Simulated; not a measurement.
InF3 adduct: binding per atom (eV) at several levels, gas phase, relaxed structures. Core potentials for In in the def2 sets, no spin–orbit coupling. Binding counts from free atoms in the multiplicity of their measured ground term, without zero-point energy. The structures are stationary points that may keep the symmetry of their start.

```tsv
species	state	geometry	PBE-D4/def2-SVP	PBE-D4/def2-TZVP	r2SCAN-D4/def2-TZVP	PBE0-D4/def2-SVP
In(H2O)F3 (InOF3H2)	singlet	PBE0-D4/def2-SVP	3.43	3.44	3.38	3.26
In(H2S)F3 (InH2SF3)	singlet	PBE-D4/def2-SVP	3.10	3.11	3.06	2.94
In(NH3)F3 (InNF3H3)	singlet	PBE0-D4/def2-SVP	3.42	3.44	3.36	3.28
In(PH3)F3 (InPH3F3)	singlet	r2SCAN-D4/def2-SVP	3.01	3.05	3.00	2.88
In(OEt2)F3 (C4H10F3InO)	singlet	PBE-D4/def2-SVP	4.02	3.98	3.91	3.92
In(IMe)F3 (C5H8F3InN2)	singlet	PBE-D4/def2-SVP	4.44	4.39	4.24	4.31
```

**Question.** Estimate the column for PBE0-D4/def2-TZVP.

**Answer.** In(H2O)F3 (InOF3H2) 3.29; In(H2S)F3 (InH2SF3) 2.97; In(NH3)F3 (InNF3H3) 3.31; In(PH3)F3 (InPH3F3) 2.94; In(OEt2)F3 (C4H10F3InO) 3.89; In(IMe)F3 (C5H8F3InN2) 4.26.

Run times: 72 timed runs behind this (inputs of 7 to 19 atoms) took 0.65 s to 3.8 min of wall time each (median 8.3 s), on 2 to 4 threads of various AMD EPYC and Arm Neoverse processors, plus one NVIDIA H100 GPU for 11 of the runs. The hosts and some GPUs were shared, so the times are rough. The program was a development build.
